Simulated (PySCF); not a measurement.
Point-charge models of `C#CCP(C#C)C#CC` against its computed dipole.

Coordinates (GFN2-xTB, Å) and charges (e) from the PBE0/pcSseg-1 density (PySCF):

```
atom       x       y       z  Mulliken      IAO  Hirshfeld  ESP-fitted
  C1   2.758   1.916   0.182   -0.3563  -0.2475    -0.1218     -0.4443
  C2   2.328   0.832  -0.088   +0.1824  -0.0260    -0.0494     +0.0339
  C3   1.781  -0.471  -0.368   -0.3371  -0.4391    -0.0926     -0.1126
  P4   0.806  -1.111   1.120   +0.7366  +0.6548    +0.2298     +0.0380
  C5   0.095  -2.494   0.266   -0.0673  -0.2698    -0.1128     +0.0643
  C6  -0.346  -3.499  -0.224   -0.3528  -0.2069    -0.0942     -0.4418
  C7  -0.586  -0.035   0.956   -0.2372  -0.3244    -0.1401     -0.1863
  C8  -1.518   0.729   0.984   -0.3287  +0.0031    -0.0227     +0.1547
  C9  -2.642   1.635   0.953   -0.1748  -0.4387    -0.0913     -0.5564
 H10   3.148   2.866   0.394   +0.0407  +0.2008    +0.0908     +0.3065
 H11   2.591  -1.183  -0.563   +0.1820  +0.1796    +0.0586     +0.1480
 H12   1.123  -0.428  -1.241   +0.1943  +0.1814    +0.0550     +0.0967
 H13  -0.750  -4.354  -0.683   +0.0551  +0.2041    +0.0970     +0.3205
 H14  -2.737   2.141   1.914   +0.1531  +0.1743    +0.0631     +0.1923
 H15  -2.499   2.382   0.172   +0.1552  +0.1772    +0.0653     +0.1996
 H16  -3.560   1.083   0.751   +0.1548  +0.1771    +0.0654     +0.1869
```

Form Σ q r in debye for every column and set it beside the full dipole.

The full density gives (-1.45, 0.63, -0.95) D, 1.85 D in size; dipole vectors point from the negative to the positive end.

| scheme | μx | μy | μz | size (D) | share of the full size (%) | angle to the full dipole (°) |
| --- | --- | --- | --- | --- | --- | --- |
| Mulliken | 0.33 | 0.66 | 1.36 | 1.55 | 84 | 118 |
| IAO | -0.04 | 0.29 | 1.02 | 1.06 | 57 | 112 |
| Hirshfeld | -0.93 | 0.34 | 0.34 | 1.04 | 56 | 50 |
| ESP-fitted | -1.38 | 0.66 | -0.96 | 1.80 | 97 | 2 |

Which set comes closest?

Length of the difference vector: ESP-fitted 0.08 D, Hirshfeld 1.43 D, IAO 2.45 D, Mulliken 2.92 D. Closest: ESP-fitted. The schemes that divide the density aren't constrained to reproduce the dipole.

What is left for the Hirshfeld atoms' own dipoles?

The Hirshfeld atoms' densities add up to the full density, so μ = Σ q r + Σ (atomic dipoles). The atomic dipoles sum to (-1.45, 0.63, -0.95) − (-0.93, 0.34, 0.34) = (-0.52, 0.29, -1.29) D, 1.43 D in size.

With the origin at the mean of the coordinates, (0.000, 0.001, 0.283) Å, which are the largest single terms, by size, of the IAO dipole along the direction of the full one?

C9 -4.83, P4 -4.55, C3 +2.59, H16 +2.49, H15 +2.41 D; all 16 atoms together -0.39 D. The single terms depend on the origin, their sum doesn't.

Give the size of the full dipole in other units.

1.85 D = 0.728 au = 0.385 e·Å = 6.18 × 10⁻³⁰ C·m.

The structure is a single GFN2-xTB conformer in the gas phase; no vibrational or solvent corrections.

The run behind these numbers computed NMR shieldings as well. Hardware: one thread, Arm Neoverse N1, shared host. Cost: 59 s wall (grids of density and orbitals included).

Shape of the structure used: `[CH:1]#[C:2][CH2:3][P:4]([C:5]#[CH:6])[C:7]#[C:8][CH3:9]`: C2–C3–P4–C5 170°.
